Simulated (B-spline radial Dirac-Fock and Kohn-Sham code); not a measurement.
## Electron momentum distribution of Bk⁶⁰⁺: Compton profiles

System: Bk⁶⁰⁺, [Kr] 4d1.

The computed values come from a B-spline atomic structure program: the impulse approximation on Dirac-Fock orbitals of the configuration average with a finite nucleus. pz is in atomic units of momentum; subshell profiles are per electron, for a selection of subshells; open shells are spread over both j values by their weights.

| pz | J total | J 2s1/2 | J 3s1/2 | J 3p1/2 | J 4d5/2 |
| --- | --- | --- | --- | --- | --- |
| 0 | 1.263 | 0.0246 | 0.0526 | 0.0307 | 0.0459 |
| 0.5 | 1.261 | 0.0245 | 0.0524 | 0.0307 | 0.0459 |
| 0.6 | 1.260 | 0.0245 | 0.0523 | 0.0307 | 0.0459 |
| 0.8 | 1.257 | 0.0245 | 0.0521 | 0.0307 | 0.0459 |
| 1 | 1.253 | 0.0245 | 0.0519 | 0.0307 | 0.0459 |
| 1.2 | 1.248 | 0.0245 | 0.0516 | 0.0307 | 0.0459 |
| 1.4 | 1.243 | 0.0244 | 0.0512 | 0.0307 | 0.0459 |
| 1.6 | 1.237 | 0.0244 | 0.0508 | 0.0306 | 0.0459 |
| 1.8 | 1.229 | 0.0244 | 0.0503 | 0.0306 | 0.0459 |
| 2 | 1.221 | 0.0243 | 0.0498 | 0.0306 | 0.0459 |
| 2.5 | 1.198 | 0.0242 | 0.0483 | 0.0306 | 0.0459 |
| 3 | 1.169 | 0.0240 | 0.0465 | 0.0306 | 0.0458 |
| 4 | 1.097 | 0.0236 | 0.0423 | 0.0304 | 0.0452 |
| 5 | 1.010 | 0.0230 | 0.0375 | 0.0300 | 0.0437 |
| 7 | 0.8293 | 0.0217 | 0.0273 | 0.0284 | 0.0369 |
| 10 | 0.6231 | 0.0191 | 0.0145 | 0.0239 | 0.0200 |
| 15 | 0.4280 | 0.0141 | 0.00519 | 0.0135 | 0.00423 |
| 20 | 0.2810 | 0.00936 | 0.00420 | 0.00563 | 0.00299 |
| 30 | 0.1245 | 0.00326 | 0.00282 | 0.00126 | 0.00164 |
| 40 | 0.06399 | 0.00108 | 0.000899 | 0.00114 | 0.000488 |
| 60 | 0.02216 | 0.000578 | 0.000137 | 0.000620 | 4.11e-05 |
| 100 | 0.005464 | 0.000371 | 9.63e-05 | 0.000101 | < 1e-6 |

J(0) = 1.263. The 4p3/2 subshell gives the largest part, 20 %.

Mean momentum ⟨p⟩ by subshell (a.u.): 1s1/2 124, 2s1/2 44.0, 2p1/2 56.7, 2p3/2 44.1, 3s1/2 22.0, 3p1/2 26.1, 3p3/2 22.4, 3d3/2 26.7, 3d5/2 25.6, 4s1/2 13.4, 4p1/2 15.0, 4p3/2 13.7, 4d3/2 15.5, 4d5/2 15.1.
